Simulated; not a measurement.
Compare A (`NC1=C[SiH2]C1`) with its isomer B (`C/C=C1\N[SiH2]1`).

Isolated molecules relaxed with PBE0-D4/def2-TZVP; ΔE leaves out vibrations. CBS: MP2 limit from def2 TZ/QZ plus the TZ coupled-cluster correction, frozen cores. Functionals use def2-TZVPP. B3LYP here is the variant with VWN-RPA as its local correlation; programs differ in this. One conformer a species, not always the lowest.

A:

```xyz
12

N     0.520   -1.809   -0.578
C     0.097   -0.542   -0.306
C    -0.650    0.314   -1.052
Si   -0.642    1.540    0.304
C     0.383    0.113    1.029
H     1.277   -2.179   -0.031
H     0.470   -2.137   -1.527
H    -1.023    0.146   -2.054
H     0.071    2.836    0.113
H    -1.917    1.852    1.014
H    -0.033   -0.431    1.881
H     1.446    0.297    1.208
```

B:

```xyz
12

C    -0.608   -1.891   -0.221
C     0.509   -0.943    0.073
C     0.409    0.377   -0.006
N    -0.616    1.297   -0.337
Si    0.794    2.120    0.228
H    -0.931   -2.428    0.678
H    -1.476   -1.371   -0.630
H    -0.302   -2.649   -0.948
H     1.467   -1.359    0.366
H    -1.578    1.183   -0.057
H     1.499    2.982   -0.746
H     0.834    2.681    1.599
```

Q: Which is lower in electronic energy at CCSD(T)/CBS, and by how much? (Estimate.)

A: the program gave: A, by 20.0 kcal/mol.

Q: Give E(B) − E(A) in kcal/mol with ωB97M-V, HF/def2-TZVPP, LDA (SPW92), B3LYP, CCSD(T)/def2-TZVPP, PBE-D4, CCSD/def2-TZVPP. (Estimate.)

A: the program gave: ωB97M-V 20.8, HF/def2-TZVPP 22.2, LDA (SPW92) 21.0, B3LYP 17.7, CCSD(T)/def2-TZVPP 20.1, PBE-D4 18.9, CCSD/def2-TZVPP 20.5. None reverses the order clearly.

Q: Does the order hold for the free energy at 298.15 K (harmonic terms from PBE0-D4)? (An estimate is asked.)

A: Computed: Yes: G(B) − G(A) = +18.3 kcal/mol, for one conformer each.

Largest T1 diagnostic: 0.013.

In def2-TZVPP, CCSD(T) changes the Hartree–Fock value by −2.2 kcal/mol (the triples alone add −0.4 kcal/mol) and MP2 changes it by −1.6 kcal/mol. From r2SCAN to r2SCAN0 (25 % exact exchange), in def2-TZVPP and without D4, E(B) − E(A) moves by +1.9 kcal/mol.

Wall-clock times of runs on species here (12 atoms): PBE-D4/def2-TZVPP single point (2 runs), 2.1 to 2.6 s each; PBE0-D4/def2-TZVPP single point (2 runs), 2.4 to 2.8 s each; B97M-V/def2-TZVPP single point (2 runs), 8 to 9.5 s each; PBE0-D4/def2-TZVP relaxation (2 runs), 28 to 30 s each; CCSD(T)/def2-TZVPP single point (2 runs), 2.1 to 2.5 min each; PBE0-D4/def2-TZVP vibrational analysis (2 runs), 2.2 to 2.8 min each. They ran on 4 threads of Arm Neoverse V2. The hosts were shared, and the program was a development build.
